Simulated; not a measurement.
def2 core potentials replace the inner electrons of Sn.

Cartesian coordinates (Å):
```xyz
24

Sn     0.3392    -0.5592    -0.2921
Sn     0.2162    -2.9634    -2.7384
Sn    -2.1323    -0.4704    -2.6808
Sn    -2.1683    -2.9111    -0.2803
O      1.2960    -1.7976    -1.5357
O     -0.8747     0.5001    -1.4831
O     -0.9066    -1.7495     0.7293
O     -3.1741    -1.6638    -1.4683
O     -1.0083    -3.9595    -1.5199
O     -0.9745    -1.7098    -3.7319
H      1.1468    -3.9683    -3.7460
H     -3.1033     0.5376    -3.6466
H     -3.1684    -3.8778     0.6980
C      1.5226     0.7057     0.9774
C      0.6292     1.6803     1.7628
C      1.4438     2.5837     2.6465
C      1.5201     3.9112     2.5226
H      2.2318     1.2376     0.3262
H      2.0988     0.0415     1.6395
H      0.0255     2.2841     1.0660
H     -0.0818     1.1027     2.3802
H      2.0242     2.0856     3.4344
H      2.1384     4.5151     3.1928
H      0.9599     4.4449     1.7475
```
Charge 0, multiplicity 1.

### Question
Predict the HOMO, dipole moment and LUMO from the program with CAM-B3LYP-D3(BJ)/def2-SVP // B3LYP-D3(BJ)/def2-SVP.

### Answer

```yaml
HOMO: -8.89 eV
dipole_moment: 1.48 D
LUMO: -0.72 eV
```
